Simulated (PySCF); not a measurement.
Isomers of C5H12OSSi2.

All values: PBE0/pcSseg-1 (PySCF) at GFN2-xTB geometries, gas phase, one conformer each.

(1) Rank by HOMO energy, highest first.
A. `[CH2:1]=[C:2]1[C@@H:3]([CH2:4][SiH3:5])[CH2:6][S:7][Si@@H:8]1[OH:9]` with C2–C3–C4–Si5 -166°, S7–Si8–O9–H -45°, C1–C2–C3–C4 102°, C2–C3–C6–S7 -47°, C3–C6–S7–Si8 27°, C6–S7–Si8–O9 119°
B. `[CH2:1]=[CH:2][SiH2:3][CH2:4][SiH2:5][O:6][C:7]([CH3:8])=[S:9]` with C1–C2–Si3–C4 1°, C2–Si3–C4–Si5 179°, Si3–C4–Si5–O6 179°, C4–Si5–O6–C7 180°, Si5–O6–C7–C8 180°
C. `[CH3:1][C:2]#[C:3][Si@@H:4]([OH:5])[S:6][CH2:7][SiH2:8][CH3:9]` with C3–Si4–O5–H 85°, C3–Si4–S6–C7 54°, Si4–S6–C7–Si8 -176°, S6–C7–Si8–C9 -60°

(2) Rank by HOMO–LUMO gap, lowest first.
A. `[CH2:1]=[CH:2][SiH2:3][S:4][Si:5]([CH3:6])([CH3:7])[CH:8]=[O:9]` with C1–C2–Si3–S4 26°, C2–Si3–S4–Si5 58°, Si3–S4–Si5–C6 -101°, S4–Si5–C8–O9 -12°
B. `[CH2:1]=[C:2]1[C@@H:3]([CH2:4][SiH3:5])[CH2:6][S:7][Si@@H:8]1[OH:9]` with C2–C3–C4–Si5 -166°, S7–Si8–O9–H -45°, C1–C2–C3–C4 102°, C2–C3–C6–S7 -47°, C3–C6–S7–Si8 27°, C6–S7–Si8–O9 119°
C. `[CH3:1][C:2]#[C:3][Si@@H:4]([OH:5])[S:6][CH2:7][SiH2:8][CH3:9]` with C3–Si4–O5–H 85°, C3–Si4–S6–C7 54°, Si4–S6–C7–Si8 -176°, S6–C7–Si8–C9 -60°

(3) Rank by LUMO energy, lowest first.
A. `[CH2:1]=[CH:2][SiH2:3][S:4][Si:5]([CH3:6])([CH3:7])[CH:8]=[O:9]` with C1–C2–Si3–S4 26°, C2–Si3–S4–Si5 58°, Si3–S4–Si5–C6 -101°, S4–Si5–C8–O9 -12°
B. `[CH2:1]=[C:2]1[C@@H:3]([CH2:4][SiH3:5])[CH2:6][S:7][Si@@H:8]1[OH:9]` with C2–C3–C4–Si5 -166°, S7–Si8–O9–H -45°, C1–C2–C3–C4 102°, C2–C3–C6–S7 -47°, C3–C6–S7–Si8 27°, C6–S7–Si8–O9 119°
C. `[CH3:1][C:2]#[C:3][Si@@H:4]([OH:5])[S:6][CH2:7][SiH2:8][CH3:9]` with C3–Si4–O5–H 85°, C3–Si4–S6–C7 54°, Si4–S6–C7–Si8 -176°, S6–C7–Si8–C9 -60°
D. `[CH2:1]=[CH:2][SiH2:3][CH2:4][SiH2:5][O:6][C:7]([CH3:8])=[S:9]` with C1–C2–Si3–C4 1°, C2–Si3–C4–Si5 179°, Si3–C4–Si5–O6 179°, C4–Si5–O6–C7 180°, Si5–O6–C7–C8 180°

Results:

(1) B (-6.60 eV), C (-6.77 eV), A (-6.89 eV).

(2) A (5.35 eV), B (6.21 eV), C (6.37 eV).

(3) A (-1.64 eV), D (-1.36 eV), B (-0.68 eV), C (-0.39 eV).

All values together:

| SMILES | μ (D) | HOMO (eV) | LUMO (eV) | lowest IAO charge (e) | highest IAO charge (e) | lowest Hirshfeld charge (e) | highest Hirshfeld charge (e) |
| --- | --- | --- | --- | --- | --- | --- | --- |
| C=C1[C@@H](C[SiH3])CS[Si@@H]1O | 2.48 | -6.89 | -0.68 | -0.778 (O) | +1.035 (Si) | -0.303 (O) | +0.380 (Si) |
| CC#C[Si@@H](O)SC[SiH2]C | 2.40 | -6.77 | -0.39 | -0.781 (O) | +1.095 (Si) | -0.301 (O) | +0.395 (Si) |
| C=C[SiH2]S[Si](C)(C)C=O | 3.24 | -6.99 | -1.64 | -0.719 (C) | +0.931 (Si) | -0.213 (C) | +0.369 (Si) |
| C=C[SiH2]C[SiH2]OC(C)=S | 3.19 | -6.60 | -1.36 | -0.846 (C) | +0.975 (Si) | -0.251 (C) | +0.382 (Si) |

Conformers: `[CH2:1]=[C:2]1[C@@H:3]([CH2:4][SiH3:5])[CH2:6][S:7][Si@@H:8]1[OH:9]` with C2–C3–C4–Si5 -166°, S7–Si8–O9–H -45°, C1–C2–C3–C4 102°, C2–C3–C6–S7 -47°, C3–C6–S7–Si8 27°, C6–S7–Si8–O9 119°; `[CH3:1][C:2]#[C:3][Si@@H:4]([OH:5])[S:6][CH2:7][SiH2:8][CH3:9]` with C3–Si4–O5–H 85°, C3–Si4–S6–C7 54°, Si4–S6–C7–Si8 -176°, S6–C7–Si8–C9 -60°; `[CH2:1]=[CH:2][SiH2:3][S:4][Si:5]([CH3:6])([CH3:7])[CH:8]=[O:9]` with C1–C2–Si3–S4 26°, C2–Si3–S4–Si5 58°, Si3–S4–Si5–C6 -101°, S4–Si5–C8–O9 -12°; `[CH2:1]=[CH:2][SiH2:3][CH2:4][SiH2:5][O:6][C:7]([CH3:8])=[S:9]` with C1–C2–Si3–C4 1°, C2–Si3–C4–Si5 179°, Si3–C4–Si5–O6 179°, C4–Si5–O6–C7 180°, Si5–O6–C7–C8 180°.

Run times: 4 timed runs behind this (PBE0/pcSseg-1 NMR shielding; inputs of 21 atoms) took 62 s to 3.4 min of wall time each, on one thread of various Arm Neoverse and Intel Xeon processors. The hosts were shared with other jobs, which can slow a run.
